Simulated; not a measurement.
Nudged elastic band run: C3H11MgN

Input file:

```yaml
crystal:
  periodic: [false, false, false]
  atoms:
    - { symbol: Mg, position_ang: [0.130332, 0.375034, 1.680837] }
    - { symbol: H, position_ang: [1.516011, 0.137371, 2.697503] }
    - { symbol: C, position_ang: [-1.883984, 0.972063, 1.363083] }
    - { symbol: H, position_ang: [1.942833, -0.467771, -0.084977] }
    - { symbol: "N", position_ang: [0.95299, -0.330335, -0.301543] }
    - { symbol: C, position_ang: [0.372487, -1.626268, -0.680976] }
    - { symbol: C, position_ang: [0.831194, 0.680324, -1.361426] }
    - { symbol: H, position_ang: [-2.521576, 0.812828, 2.252603] }
    - { symbol: H, position_ang: [-1.969374, 2.050006, 1.121777] }
    - { symbol: H, position_ang: [-2.378717, 0.435336, 0.530423] }
    - { symbol: H, position_ang: [-0.714231, -1.514962, -0.814485] }
    - { symbol: H, position_ang: [0.548354, -2.362794, 0.118213] }
    - { symbol: H, position_ang: [0.799465, -2.023044, -1.621459] }
    - { symbol: H, position_ang: [-0.231996, 0.913906, -1.521891] }
    - { symbol: H, position_ang: [1.341693, 1.60654, -1.056142] }
    - { symbol: H, position_ang: [1.264519, 0.341867, -2.321637] }
basis:
  gaussian: { orbitals: def2-SVP }
hamiltonian:
  xc: b3lyp
neb:
  order_check: false
  images: 9
  f_tol: 0.05
  max_iterations: 60
  final_atoms:
    - { symbol: Mg, position_ang: [-1.07363537, 0.456934, 0.54945348] }
    - { symbol: H, position_ang: [2.76295444, -0.16637718, 1.56831506] }
    - { symbol: C, position_ang: [-2.44580613, 1.268126, 1.90657619] }
    - { symbol: H, position_ang: [2.16037189, -0.16995189, 1.0992476] }
    - { symbol: "N", position_ang: [0.19133291, -0.28754807, -0.69797547] }
    - { symbol: C, position_ang: [0.42782325, -1.70364544, -0.87502524] }
    - { symbol: C, position_ang: [0.98190749, 0.49631321, -1.62151233] }
    - { symbol: H, position_ang: [-2.52798014, 0.65355743, 2.82011022] }
    - { symbol: H, position_ang: [-2.15069243, 2.28280711, 2.22657674] }
    - { symbol: H, position_ang: [-3.45847394, 1.34530587, 1.47417179] }
    - { symbol: H, position_ang: [0.18405642, -2.05668752, -1.90221191] }
    - { symbol: H, position_ang: [-0.18188124, -2.30826817, -0.17855171] }
    - { symbol: H, position_ang: [1.48977962, -1.98793014, -0.69694548] }
    - { symbol: H, position_ang: [0.76604249, 0.25447836, -2.68652934] }
    - { symbol: H, position_ang: [0.79727182, 1.57962608, -1.49791398] }
    - { symbol: H, position_ang: [2.07692892, 0.34336136, -1.48788262] }
  initial_path:
    images:
      - { positions_ang: [[0.130332, 0.375034, 1.680837], [1.516011, 0.137371, 2.697503], [-1.883984, 0.972063, 1.363083], [1.942833, -0.467771, -0.084977], [0.95299, -0.330335, -0.301543], [0.372487, -1.626268, -0.680976], [0.831194, 0.680324, -1.361426], [-2.521576, 0.812828, 2.252603], [-1.969374, 2.050006, 1.121777], [-2.378717, 0.435336, 0.530423], [-0.714231, -1.514962, -0.814485], [0.548354, -2.362794, 0.118213], [0.799465, -2.023044, -1.621459], [-0.231996, 0.913906, -1.521891], [1.341693, 1.60654, -1.056142], [1.264519, 0.341867, -2.321637]] }
      - { positions_ang: [[-0.02056053, 0.32449735, 1.66237186], [1.54049521, 0.1060918, 2.46344538], [-1.94156982, 1.08627631, 1.45836911], [1.82575624, -0.4432119, 0.06017747], [0.88093977, -0.39662077, -0.32515419], [0.47957407, -1.68584366, -0.75045614], [0.79406333, 0.62946485, -1.36056694], [-2.53713676, 0.96748754, 2.3695805], [-1.91880275, 2.1421151, 1.22218379], [-2.49897269, 0.62509881, 0.65003688], [-0.54201965, -1.65651252, -1.00444782], [0.63015904, -2.42832614, 0.04420069], [1.01513005, -1.99647541, -1.60764162], [-0.22203575, 0.80677592, -1.63391675], [1.18578455, 1.55891214, -1.00500411], [1.32919569, 0.36037158, -2.2432751]] }
      - { positions_ang: [[-0.17145307, 0.27396071, 1.64390672], [1.56497942, 0.0748126, 2.22938777], [-1.99915564, 1.20048961, 1.55365521], [1.70867947, -0.41865281, 0.20533193], [0.80888954, -0.46290653, -0.34876539], [0.58666114, -1.74541931, -0.81993628], [0.75693267, 0.5786057, -1.35970789], [-2.55269752, 1.12214708, 2.486558], [-1.8682315, 2.23422419, 1.32259058], [-2.61922838, 0.81486162, 0.76965076], [-0.3698083, -1.79806305, -1.19441064], [0.71196409, -2.49385828, -0.02981162], [1.23079511, -1.96990682, -1.59382424], [-0.2120755, 0.69964583, -1.7459425], [1.0298761, 1.51128428, -0.95386623], [1.39387238, 0.37887616, -2.16491319]] }
      - { positions_ang: [[-0.3223456, 0.22342406, 1.62544158], [1.58946363, 0.04353339, 1.99533015], [-2.05674147, 1.31470292, 1.64894132], [1.59160271, -0.39409371, 0.3504864], [0.73683931, -0.5291923, -0.37237658], [0.69374822, -1.80499497, -0.88941642], [0.719802, 0.52774654, -1.35884883], [-2.56825828, 1.27680662, 2.6035355], [-1.81766025, 2.32633329, 1.42299737], [-2.73948406, 1.00462443, 0.88926464], [-0.19759696, -1.93961357, -1.38437346], [0.79376913, -2.55939041, -0.10382393], [1.44646016, -1.94333823, -1.58000686], [-0.20211525, 0.59251575, -1.85796825], [0.87396765, 1.46365643, -0.90272834], [1.45854906, 0.39738075, -2.08655129]] }
      - { positions_ang: [[-0.47323813, 0.17288742, 1.60697644], [1.61394784, 0.01225419, 1.76127253], [-2.11432729, 1.42891623, 1.74422743], [1.47452595, -0.36953461, 0.49564087], [0.66478908, -0.59547807, -0.39598777], [0.80083529, -1.86457062, -0.95889657], [0.68267133, 0.47688739, -1.35798977], [-2.58381904, 1.43146616, 2.720513], [-1.767089, 2.41844239, 1.52340416], [-2.85973975, 1.19438724, 1.00887852], [-0.02538561, -2.0811641, -1.57433627], [0.87557417, -2.62492255, -0.17783625], [1.66212521, -1.91676964, -1.56618948], [-0.192155, 0.48538567, -1.969994], [0.7180592, 1.41602857, -0.85159045], [1.52322575, 0.41588533, -2.00818939]] }
      - { positions_ang: [[-0.62413067, 0.12235077, 1.5885113], [1.63843205, -0.01902501, 1.52721491], [-2.17191311, 1.54312953, 1.83951354], [1.35744919, -0.34497551, 0.64079534], [0.59273885, -0.66176383, -0.41959897], [0.90792236, -1.92414628, -1.02837671], [0.64554067, 0.42602824, -1.35713072], [-2.5993798, 1.58612569, 2.83749049], [-1.71651775, 2.51055149, 1.62381095], [-2.97999544, 1.38415005, 1.12849241], [0.14682574, -2.22271462, -1.76429909], [0.95737922, -2.69045469, -0.25184856], [1.87779027, -1.89020105, -1.5523721], [-0.18219475, 0.37825558, -2.08201975], [0.56215075, 1.36840071, -0.80045256], [1.58790244, 0.43438991, -1.92982749]] }
      - { positions_ang: [[-0.71403161, 0.18926742, 1.38069974], [1.86333653, -0.04849544, 1.53543494], [-2.22669171, 1.48812883, 1.85292607], [1.51803373, -0.30997079, 0.73248579], [0.51245766, -0.58692068, -0.47527427], [0.81190254, -1.88004611, -0.99770641], [0.71281403, 0.44008523, -1.41000704], [-2.58509987, 1.39961204, 2.83401444], [-1.80335268, 2.46500261, 1.74436411], [-3.07569114, 1.37638121, 1.19762828], [0.15427187, -2.1895092, -1.79188166], [0.72952712, -2.61401738, -0.23718919], [1.80018814, -1.90974686, -1.38128678], [0.0074527, 0.35350014, -2.20292167], [0.60917496, 1.41064579, -0.93994485], [1.68570774, 0.4161842, -1.84143851]] }
      - { positions_ang: [[-0.80393255, 0.25618407, 1.17288817], [2.08824101, -0.07796588, 1.54365497], [-2.28147032, 1.43312812, 1.8663386], [1.67861827, -0.27496606, 0.82417624], [0.43217647, -0.51207753, -0.53094957], [0.71588272, -1.83594594, -0.96703612], [0.7800874, 0.45414223, -1.46288336], [-2.57081994, 1.21309839, 2.83053838], [-1.89018762, 2.41945374, 1.86491727], [-3.17138684, 1.36861238, 1.26676416], [0.16171801, -2.15630378, -1.81946422], [0.50167503, -2.53758008, -0.22252982], [1.72258601, -1.92929268, -1.21020145], [0.19710015, 0.32874469, -2.32382359], [0.65619918, 1.45289086, -1.07943713], [1.78351303, 0.39797849, -1.75304954]] }
      - { positions_ang: [[-0.89383349, 0.32310071, 0.96507661], [2.31314549, -0.10743631, 1.551875], [-2.33624892, 1.37812741, 1.87975113], [1.83920281, -0.23996134, 0.9158667], [0.35189528, -0.43723438, -0.58662487], [0.61986289, -1.79184577, -0.93636583], [0.84736076, 0.46819922, -1.51575968], [-2.55654001, 1.02658473, 2.82706233], [-1.97702255, 2.37390486, 1.98547042], [-3.26708254, 1.36084354, 1.33590004], [0.16916414, -2.12309836, -1.84704678], [0.27382294, -2.46114278, -0.20787045], [1.64498388, -1.9488385, -1.03911613], [0.38674759, 0.30398925, -2.4447255], [0.70322339, 1.49513593, -1.21892941], [1.88131833, 0.37977278, -1.66466057]] }
      - { positions_ang: [[-0.98373443, 0.39001736, 0.75726505], [2.53804997, -0.13690675, 1.56009503], [-2.39102752, 1.32312671, 1.89316366], [1.99978735, -0.20495662, 1.00755715], [0.2716141, -0.36239122, -0.64230017], [0.52384307, -1.74774561, -0.90569553], [0.91463412, 0.48225621, -1.56863601], [-2.54226008, 0.84007108, 2.82358627], [-2.06385749, 2.32835599, 2.10602358], [-3.36277824, 1.3530747, 1.40503591], [0.17661028, -2.08989294, -1.87462935], [0.04597085, -2.38470547, -0.19321108], [1.56738175, -1.96838432, -0.86803081], [0.57639504, 0.2792338, -2.56562742], [0.7502476, 1.53738101, -1.3584217], [1.97912362, 0.36156707, -1.57627159]] }
      - { positions_ang: [[-1.07363537, 0.456934, 0.54945348], [2.76295444, -0.16637718, 1.56831506], [-2.44580613, 1.268126, 1.90657619], [2.16037189, -0.16995189, 1.0992476], [0.19133291, -0.28754807, -0.69797547], [0.42782325, -1.70364544, -0.87502524], [0.98190749, 0.49631321, -1.62151233], [-2.52798014, 0.65355743, 2.82011022], [-2.15069243, 2.28280711, 2.22657674], [-3.45847394, 1.34530587, 1.47417179], [0.18405642, -2.05668752, -1.90221191], [-0.18188124, -2.30826817, -0.17855171], [1.48977962, -1.98793014, -0.69694548], [0.76604249, 0.25447836, -2.68652934], [0.79727182, 1.57962608, -1.49791398], [2.07692892, 0.34336136, -1.48788262]] }
```

Launched with:

```bash
$ dft run input.yaml --threads 4 --pin off --max-ram 5120MiB --backend cpu --events-out ev --progress --plain --runs-dir out
```

Output, in part (warnings, iteration lines, the closing report on the highest movable image, with atoms numbered from 0):

```
NEB end point (image 0): max|allowed force component| = 1.397e-2 eV/Å (the criterion of neb.relax_end_points is 1.000e-2)
NEB end point (image 10): max|allowed force component| = 5.241e-3 eV/Å (the criterion of neb.relax_end_points is 1.000e-2)
NEB iter   1: max|band force component| = 3.781e0 eV/Å  barrier→ = 2.1189 eV  barrier← = 1.5243 eV  Δτ_max = 0.2000 Å  (297 SCF iters)
NEB iter   2: max|band force component| = 2.036e0 eV/Å  barrier→ = 1.2894 eV  barrier← = 0.6947 eV  Δτ_max = 0.2000 Å  (268 SCF iters)
NEB iter   3: max|band force component| = 1.399e0 eV/Å  barrier→ = 1.1374 eV  barrier← = 0.5427 eV  Δτ_max = 0.2000 Å  (263 SCF iters)
NEB iter   4: max|band force component| = 9.633e-1 eV/Å  barrier→ = 0.9440 eV  barrier← = 0.3494 eV  Δτ_max = 0.2000 Å  (261 SCF iters)
NEB iter   5: max|band force component| = 1.196e0 eV/Å  barrier→ = 0.9421 eV  barrier← = 0.3474 eV  Δτ_max = 0.1013 Å  (260 SCF iters)
NEB iter   6: max|band force component| = 3.409e-1 eV/Å  barrier→ = 0.8676 eV  barrier← = 0.2729 eV  CI = image 6  Δτ_max = 0.1998 Å  (265 SCF iters)
NEB iter   7: max|band force component| = 5.518e-1 eV/Å  barrier→ = 0.9909 eV  barrier← = 0.3962 eV  CI = image 6  Δτ_max = 0.1023 Å  (264 SCF iters)
NEB iter   8: max|band force component| = 4.023e-1 eV/Å  barrier→ = 1.0118 eV  barrier← = 0.4171 eV  CI = image 6  Δτ_max = 0.1001 Å  (265 SCF iters)
NEB iter   9: max|band force component| = 4.138e-1 eV/Å  barrier→ = 1.0276 eV  barrier← = 0.4329 eV  CI = image 6  Δτ_max = 0.1004 Å  (253 SCF iters)
NEB iter  10: max|band force component| = 4.867e-1 eV/Å  barrier→ = 1.0430 eV  barrier← = 0.4484 eV  CI = image 6  Δτ_max = 0.0500 Å  (258 SCF iters)
NEB iter  11: max|band force component| = 2.151e-1 eV/Å  barrier→ = 1.0317 eV  barrier← = 0.4370 eV  CI = image 6  Δτ_max = 0.0999 Å  (239 SCF iters)
NEB iter  12: max|band force component| = 2.500e-1 eV/Å  barrier→ = 1.0258 eV  barrier← = 0.4312 eV  CI = image 6  Δτ_max = 0.0502 Å  (240 SCF iters)
NEB iter  13: max|band force component| = 4.680e-2 eV/Å  barrier→ = 1.0243 eV  barrier← = 0.4296 eV  CI = image 6  Δτ_max = 0.0000 Å  (504 SCF iters)
Total energy: -10219.05319416 eV, -375.5432781623 hartree
Atom 0 at    -0.495011     0.425095     1.012223 Å, force     0.006954     0.005253     0.005466 eV/Å
Atom 1 at     1.403700     0.143835     1.633287 Å, force     0.003381     0.018630     0.007105 eV/Å
Atom 2 at    -2.175382     1.255352     1.951402 Å, force     0.006790    -0.006637     0.008096 eV/Å
Atom 3 at     1.333053    -0.089308     0.711567 Å, force    -0.018149    -0.012892     0.007794 eV/Å
Atom 4 at     0.594848    -0.340355    -0.540454 Å, force     0.015191    -0.007681    -0.008432 eV/Å
Atom 5 at     0.600903    -1.761155    -0.833785 Å, force     0.000270     0.003248    -0.002202 eV/Å
Atom 6 at     1.013882     0.471516    -1.667331 Å, force    -0.003252    -0.006129    -0.001757 eV/Å
Atom 7 at    -2.285272     0.910429     2.994915 Å, force     0.005177    -0.003440    -0.006747 eV/Å
Atom 8 at    -2.107678     2.357799     1.987969 Å, force    -0.007751     0.004512     0.002419 eV/Å
Atom 9 at    -3.114819     1.008563     1.426063 Å, force    -0.005548     0.001458    -0.001798 eV/Å
Atom 10 at    -0.193829    -2.066531    -1.545538 Å, force    -0.002807    -0.001351    -0.001397 eV/Å
Atom 11 at     0.448009    -2.347168     0.092724 Å, force    -0.003333    -0.001695    -0.000793 eV/Å
Atom 12 at     1.565988    -2.092204    -1.271283 Å, force    -0.001706     0.001597     0.000763 eV/Å
Atom 13 at     0.291566     0.453722    -2.509983 Å, force     0.001490     0.003072    -0.004392 eV/Å
Atom 14 at     1.128951     1.528894    -1.364264 Å, force     0.003779     0.002258    -0.001076 eV/Å
Atom 15 at     1.991092     0.141616    -2.077610 Å, force    -0.000487    -0.000202    -0.003052 eV/Å
Dipole moment:     0.073346    -0.124650    -0.265500 e Å
```

The run converged. A vibrational analysis at the climbing image gives one clearly imaginary mode, 886i cm⁻¹: a first-order saddle point. The orbitals stay closed-shell, which can raise the energy where a bond breaks towards radicals; this wasn't checked here.

Final band (atoms are numbered from 1 in the order of the input):

```
image  path coordinate (Å)  energy (eV)  Mg1–H2 (Å)  H4–N5 (Å)  H2–H4 (Å)
    0                 0.00         0.00        1.73       1.02       2.88
    1                 0.67         0.01        1.74       1.02       2.77
    2                 1.34         0.03        1.74       1.02       2.56
    3                 2.01         0.07        1.74       1.02       2.35
    4                 2.69         0.14        1.75       1.03       2.11
    5                 3.36         0.29        1.78       1.05       1.70
    6                 4.03         1.02        2.02       1.47       0.95
    7                 4.89         0.73        2.63       2.18       0.78
    8                 5.75         0.62        3.18       2.66       0.77
    9                 6.61         0.60        3.71       2.74       0.76
   10                 7.47         0.59        4.02       2.67       0.76
```

The run took 7.5 min on 4 threads of Arm Neoverse N1, on a shared host, peak memory 0.33 GiB.
